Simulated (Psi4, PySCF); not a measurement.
C4H12O2Si (SMILES CCCC[SiH](O)O), singlet, at a GFN2-xTB geometry, atoms displaced at random by about 0.03 Å a coordinate. Base run: PySCF with PBE/STO-3G, gradient.

Input for PySCF:
```python
from pyscf import gto, scf, dft

mol = gto.M(
    atom='''
Si    1.63826402    0.22432629    0.15688824
O     2.95945285   -0.75066960    0.04092341
O     1.53093191    1.26256873   -1.07549617
C    -0.02693928   -0.73142221    0.12102001
C    -1.21021528    0.15542275    0.26041088
C    -2.53328256   -0.57265891    0.20846328
C    -3.78991980    0.27674522    0.33169041
H     1.94421289    0.87891697    1.38618917
H     2.98495805   -1.49943011   -0.69105234
H     2.20232248    1.84179883   -1.42752030
H    -0.11948454   -1.34361049   -0.85168081
H     0.01420675   -1.45770699    0.92748019
H    -1.16886904    0.75743110    1.18311500
H    -1.27047535    0.85335307   -0.53571382
H    -2.57461528   -1.09335873   -0.71707945
H    -2.53539270   -1.35401984    1.00354995
H    -3.82134845    0.95621294   -0.44603295
H    -3.73454440    0.84774041    1.28038637
H    -4.70725216   -0.28323652    0.31805012
''',
    basis='sto-3g',
    verbose=4,
)

mf = dft.RKS(mol)
mf.xc = 'pbe'
mf.kernel()
g = mf.nuc_grad_method()
grad = g.kernel()
```

Programs used: Psi4, PySCF; a row that names a program was run with it.

The coordinate followed is x of atom 11.

Each row names what was changed in the base input (with any setting that the change needs).

| change | dE/dx (Eh/bohr) | net force (Eh/bohr) |
|---|---|---|
| base | -0.004753 | 0.000140 |
| grids.level = 0; grid_response = off | -0.004803 | 0.007140 |
| finite difference step (bohr) = 0.2; conv_tol = 1e-11 | -0.004887 | - |
| density fitting = on | -0.004753 | 0.000140 |
| conv_tol = 1e-11 | -0.004753 | 0.000140 |
| finite difference step (bohr) = 0.05; conv_tol = 1e-11 | -0.004745 | - |
| code = psi4 | -0.004750 | 0.000382 |
| grids.level = 5; grid_response = on | -0.004752 | 0.000000 |
| density fitting = on; auxbasis_response = off | -0.004754 | 0.003561 |
| conv_tol = 1e-6 | -0.004754 | 0.000140 |
| finite difference step (bohr) = 1e-4; conv_tol = 1e-11 | -0.004736 | - |
| grid_response = on | -0.004736 | 0.000000 |

The net force is zero for an exact gradient.
